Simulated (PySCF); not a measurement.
Choosing a molecule for a target property.

All species are isolated and taken at one optimised geometry, non-relativistic unless stated. Electronic properties by PySCF.

Dipoles, sizes and rotational constants follow the conformer. The torsions of the flexible species, by atom-mapped SMILES:
- `[CH3:1][c:2]1[s:3][cH:4][cH:5][c:6]1/[CH:7]=[CH:8]\[O:9][SiH3:10]`: C5–C6–C7–C8 -1°, C7–C8–O9–Si10 -176°
- `[CH3:1][O:2][C:3]1=[CH:4][C@@H:5]2[C:6]([S:7][SiH3:8])=[CH:9][C@H:10]12`: C1–O2–C3–C4 178°, C5–C6–S7–Si8 5°
- `[CH3:1][S:2][c:3]1[cH:4][p:5][cH:6][c:7]([CH3:8])[n:9]1`: C1–S2–C3–C4 180°
- `[CH3:1][C:2]([CH3:3])([CH3:4])[CH2:5][C@H:6]([F:7])[C:8](=[O:9])[Cl:10]`: C1–C2–C5–C6 56°, C2–C5–C6–F7 -79°, C5–C6–C8–O9 -83°
- `[CH2:1]=[C:2]1[C:3](=[CH2:4])[C:5]([CH2:6][CH:7]=[O:8])=[C:9]1[SiH3:10]`: C3–C5–C6–C7 -92°, C5–C6–C7–O8 114°
- `[CH3:1][N:2]([CH3:3])[c:4]1[p:5][cH:6][p:7][c:8]([SiH3:9])[p:10]1`: C1–N2–C4–P5 2°
- `[CH3:1][CH2:2][CH2:3]/[CH:4]=[C:5](\[SiH2:6][F:7])[S:8][CH3:9]`: C1–C2–C3–C4 -179°, C2–C3–C4–C5 -114°, C4–C5–Si6–F7 -53°, C4–C5–S8–C9 -3°

(1) Wanted: HOMO energy between -8 eV and -6.2 eV (PBE0/pcSseg-1) and smallest rotational constant above 0.42 GHz (GFN2-xTB), at GFN2-xTB geometries. Which candidate meets both?
A. `Cc1sccc1/C=C\O[SiH3]`
B. `C([C@H](F)C(Cl)=O)C(C)(C)C`
C. `CSC1=CP=CC(C)=N1`
D. `COC1=C[C@@H]2C(S[SiH3])=C[C@H]12`

(2) Wanted: dipole moment above 2.4 D (PBE0/pcSseg-1) and HOMO–LUMO gap below 5.2 eV (PBE0/pcSseg-1), at GFN2-xTB geometries. Which candidate meets both?
A. `CCC/C=C(\[SiH2]F)SC`
B. `c1c(c(sc1)C)/C=C\O[SiH3]`
C. `C=C1C(=C)C(CC=O)=C1[SiH3]`
D. `COC1=C[C@@H]2C(S[SiH3])=C[C@H]12`
E. `p1c([SiH3])pcpc1N(C)C`

Answers

(1) C. Computed values:
```
                         species  HOMO energy  smallest rotational constant
      C([C@H](F)C(Cl)=O)C(C)(C)C     -8.55 eV                     0.554 GHz
                CSC1=CP=CC(C)=N1     -6.45 eV                     0.622 GHz
COC1=C[C@@H]2C(S[SiH3])=C[C@H]12     -6.05 eV                     0.459 GHz
            Cc1sccc1/C=C\O[SiH3]     -5.82 eV                     0.391 GHz
```

(2) E. Computed values:
```
                         species  dipole moment  HOMO–LUMO gap
COC1=C[C@@H]2C(S[SiH3])=C[C@H]12         1.55 D        5.79 eV
        c1c(c(sc1)C)/C=C\O[SiH3]         1.86 D        5.31 eV
       C=C1C(=C)C(CC=O)=C1[SiH3]         2.20 D        5.15 eV
             CCC/C=C(\[SiH2]F)SC         2.68 D        5.60 eV
           p1c([SiH3])pcpc1N(C)C         4.08 D        3.66 eV
```

Cost: 7 timed runs behind this (PBE0/pcSseg-1 NMR shielding; inputs of 17 to 22 atoms) took 32 s to 1.8 min of wall time each (median 75 s), on one thread of various Arm Neoverse and Intel Xeon processors (where recorded). Some hosts were shared with other jobs, which can slow a run.
